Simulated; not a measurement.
All-electron atom: the mendelevium ion Md38+ in [Kr] 4d10 4f14 5s2 5p1.

Method: scalar-relativistic Kohn-Sham, PBE, spin-unpolarised, spherical densities, finite nucleus; Fermi nuclear charge, rms radius 5.89 fm (estimated from 0.836 A^(1/3) + 0.57 fm); computed with a radial shooting solver on a logarithmic mesh with Libxc functionals.

Energy parts (hartree):
| part | energy |
|---|---|
| total | -34890.1744 |
| kinetic | 43019.8012 |
| electron-nucleus | -86996.6308 |
| Hartree | 9594.8389 |
| exchange-correlation | -508.1838 |

Orbitals (lengths in bohr, moments of r in powers of bohr; r(90%) holds 90 % of the orbital's charge):
[
 {"orbital": "1s", "occ.": "2", "eigenvalue (hartree)": "-5421.452", "r(90%)": "0.0221", "<r>": "0.01181", "<r^2>": "0.0001987"},
 {"orbital": "2s", "occ.": "2", "eigenvalue (hartree)": "-1090.397", "r(90%)": "0.0777", "<r>": "0.04949", "<r^2>": "0.002929"},
 {"orbital": "2p", "occ.": "6", "eigenvalue (hartree)": "-881.9624", "r(90%)": "0.0779", "<r>": "0.04749", "<r^2>": "0.002772"},
 {"orbital": "3s", "occ.": "2", "eigenvalue (hartree)": "-317.5061", "r(90%)": "0.188", "<r>": "0.1279", "<r^2>": "0.01876"},
 {"orbital": "3p", "occ.": "6", "eigenvalue (hartree)": "-260.7574", "r(90%)": "0.201", "<r>": "0.1343", "<r^2>": "0.02095"},
 {"orbital": "3d", "occ.": "10", "eigenvalue (hartree)": "-218.6391", "r(90%)": "0.190", "<r>": "0.1227", "<r^2>": "0.01758"},
 {"orbital": "4s", "occ.": "2", "eigenvalue (hartree)": "-117.5055", "r(90%)": "0.388", "<r>": "0.2722", "<r^2>": "0.08352"},
 {"orbital": "4p", "occ.": "6", "eigenvalue (hartree)": "-98.77671", "r(90%)": "0.425", "<r>": "0.2959", "<r^2>": "0.09926"},
 {"orbital": "4d", "occ.": "10", "eigenvalue (hartree)": "-82.55599", "r(90%)": "0.445", "<r>": "0.3032", "<r^2>": "0.1053"},
 {"orbital": "4f", "occ.": "14", "eigenvalue (hartree)": "-66.49430", "r(90%)": "0.437", "<r>": "0.2882", "<r^2>": "0.09545"},
 {"orbital": "5s", "occ.": "2", "eigenvalue (hartree)": "-57.76531", "r(90%)": "0.714", "<r>": "0.5131", "<r^2>": "0.2934"},
 {"orbital": "5p", "occ.": "1", "eigenvalue (hartree)": "-50.68311", "r(90%)": "0.781", "<r>": "0.5593", "<r^2>": "0.3496"},
 {"orbital": "5d", "occ.": "0", "eigenvalue (hartree)": "-44.00047", "r(90%)": "0.838", "<r>": "0.5945", "<r^2>": "0.3976"},
 {"orbital": "6s", "occ.": "0", "eigenvalue (hartree)": "-34.78380", "r(90%)": "1.15", "<r>": "0.8352", "<r^2>": "0.7758"}
]

The highest occupied level is 5p at -1379.2 eV. The electron density at the nucleus is 1.497e+07 e/bohr^3 (large components only). Summed over all electrons, <r^2> = 4.450 bohr^2, which gives a Langevin (diamagnetic) susceptibility term of -3.52 x 10^-6 cm^3/mol. For comparison, the ionisation energy in NIST's Atomic Spectra Database is 1480 eV (theoretical). In exact Kohn-Sham theory the highest level is minus the ionisation energy, but local and semilocal functionals leave it too shallow, through self-interaction and a potential that decays too fast; potentials with the right tail come closer.

Beside tabulated values, note that spin-unpolarised runs miss the spin-polarisation part of the exchange energy of open shells, and scalar-relativistic runs lack spin-orbit coupling.

The calculation behind this needed 0.14 s on one thread (processor not recorded).
